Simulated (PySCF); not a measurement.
Compound: C₅H₉OSi (doublet state).
Geometry (GFN2-xTB, Å), atoms numbered from 1 in this order:
```
atom  x, y, z in Å
Si1    2.5687    0.8105   -0.4022
O2     1.0870    0.9153    0.2302
C3     0.1831   -0.0954    0.6426
C4    -1.1261    0.4788    1.0343
C5    -2.2164   -0.0567    0.1888
C6    -1.4967   -1.0181   -0.7093
C7    -0.1975   -1.0485   -0.4591
H8     2.9072    2.2235   -0.4483
H9     2.5690    0.1798   -1.7268
H10    3.4646    0.0279    0.4591
H11    0.6748   -0.6325    1.4758
H12   -1.2310    1.2911    1.7249
H13   -2.9942   -0.5586    0.7792
H14   -2.7319    0.7247   -0.3853
H15   -2.0167   -1.5956   -1.4538
H16    0.5485   -1.6372   -0.9615
```

The hyperfine couplings belong to this conformer and change with its torsions.

The species is `[SiH3]O[C@H]1[CH]CC=C1` [radical].

Computed with UKS B3LYP, pcH-1 on C H O Si, non-relativistic, mean-field spin-orbit, GIAO in PySCF. One conformer (not necessarily the lowest) at the GFN2-xTB geometry, without solvent, vibrations or thermal averaging. Couplings are sensitive to structure, and on GFN2-xTB geometries they can be far from those on DFT ones. No stability test was run, so a lower SCF solution isn't excluded.

(1) What is the g tensor, term by term?

(2) At 94.233 GHz, how far is the centre of the isotropic spectrum from where a free electron (g = 2.002319) resonates?

(3) What are the electron Larmor frequencies g μB B/h along the three axes at 330 mT?

(4) What effective moment and Curie constant follow for a powder?

(5) In a frozen sample, at which fields do the three g values resonate at 9.5, 34, 94 and 263 GHz (hyperfine left aside), and which band first spreads them over more than twice a line width of 0.3 mT?

Results:

(1) 
```tsv
Δg (ppm)	1	2	3
relativistic mass correction	-147	-147	-147
gauge correction	13	31	31
orbital Zeeman/spin–orbit	-87	388	618
total	-221	272	502
```

So g = 2.00210, 2.00259, 2.00282 and g_iso = 2.00250; the tensor is rhombic: the two nearest values differ by 32 % of g3 − g1. 

(2) B = hν/(g μB) with μB/h = 13.99624 MHz/mT gives 3362.47 mT for the free electron and 3362.16 mT at g_iso, 0.31 mT lower.

(3) 9.2472, 9.2495, 9.2506 GHz for g1, g2 and g3, a range of 3.3 MHz.

(4) With the mean of g² = 4.0100 and S(S+1) = 0.75: μ_eff = √(⟨g²⟩S(S+1)) = 1.734 μB and χT = 0.12505·⟨g²⟩·S(S+1) = 0.376 cm³ K/mol (cgs; spin-Hamiltonian part alone).

(5) 
```
band    GHz  B(g3) mT  B(g2) mT  B(g1) mT  spread mT
   X    9.5    338.90    338.94    339.02       0.12
   Q   34.0   1212.90   1213.04   1213.34       0.44
   W   94.0   3353.31   3353.70   3354.52       1.21
   J  263.0   9382.14   9383.22   9385.53       3.39
```

The spread grows in proportion to the frequency. W band is the first where it exceeds 0.6 mT.

Largest spin populations (Mulliken): C4 (+1.03) and C5 (-0.08). No atom but C4 exceeds +0.15. The angles at C4 add up to 359.3°, so it is planar; its axial dipolar tensor and the negative coupling of its proton fit spin in a p orbital normal to that plane.

The HOMO–LUMO gaps are 5.52 eV among the α and 5.47 eV among the β orbitals.

Run time: the PySCF run behind this (16 atoms in its input) took 75 s of wall time on one thread of Arm Neoverse V1, with a peak memory of 1 GiB. The host was shared, so the time is rough.
